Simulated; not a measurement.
Results of a calculation; reference values are marked as such.
Species: Re+. Configuration: [Xe] 4f14 5d5 6s1.

Code: a radial shooting solver on a logarithmic mesh with Libxc functionals. Model: Dirac Kohn-Sham, PBEsol, spin-unpolarised, spherical densities, point nucleus; open shells fill j = l - 1/2 first.

Energy parts (hartree):
part                       energy
total                 -16712.6402
kinetic                18903.1899
electron-nucleus      -41801.3087
Hartree                 6513.3064
exchange-correlation    -327.8278

Orbitals (lengths in bohr, moments of r in powers of bohr; r(90%) holds 90 % of the orbital's charge):
orbital  occ.  eigenvalue (hartree)       <r^4>      <r>  r(90%)   <1/r>
1s1/2       2             -2629.206   5.460e-07  0.01804  0.0329   88.79
2s1/2       2             -455.7579  0.00008127  0.07559   0.118   21.64
2p1/2       2             -436.0950  0.00004883  0.06247   0.104   21.60
2p3/2       4             -383.2113  0.00007199  0.07055   0.115   18.04
3s1/2       2             -105.7055    0.002994   0.1970   0.290   7.943
3p1/2       2             -96.93536    0.002637   0.1870   0.281   7.857
3p3/2       4             -85.45218    0.003514   0.2019   0.302   6.934
3d3/2       4             -70.73058    0.002374   0.1765   0.275   6.830
3d5/2       6             -68.23754    0.002590   0.1811   0.281   6.613
4s1/2       2             -22.25781     0.06985   0.4405   0.633   3.343
4p1/2       2             -18.60166     0.07599   0.4451   0.648   3.233
4p3/2       4             -15.91922      0.1013   0.4786   0.696   2.911
4d3/2       4              -9.91963      0.1284   0.4935   0.740   2.699
4d5/2       6              -9.42406      0.1405   0.5049   0.757   2.622
5s1/2       2              -3.39718       2.151    1.037    1.49   1.306
5p1/2       2              -2.29270       3.303    1.138    1.66   1.176
5p3/2       4              -1.88912       4.719    1.241    1.81   1.061
4f5/2       6              -1.87084      0.3910   0.5764   0.948   2.180
4f7/2       8              -1.77852      0.4195   0.5853   0.964   2.148
5d3/2       4              -0.48894       29.69    1.822    2.86  0.7208
6s1/2       1              -0.46394       130.7    2.862    4.18  0.4432
5d5/2       1              -0.45516       34.87    1.892    2.98  0.6929
6p1/2       0              -0.27639       336.6    3.580    5.31  0.3512
6p3/2       0              -0.24411       470.1    3.902    5.77  0.3206

The highest occupied level is 5d5/2 at -12.385 eV. For comparison, the ionisation energy in NIST's Atomic Spectra Database is 16.6 eV (semi-empirical). In exact Kohn-Sham theory the highest level is minus the ionisation energy, but local and semilocal functionals leave it too shallow, through self-interaction and a potential that decays too fast; potentials with the right tail come closer. The density falls to 0.001 e/bohr^3 at r = 4.22 bohr.

Beside tabulated values, note that spin-unpolarised runs miss the spin-polarisation part of the exchange energy of open shells.

The calculation behind this took 0.23 s (wall time) on one thread (processor not recorded).
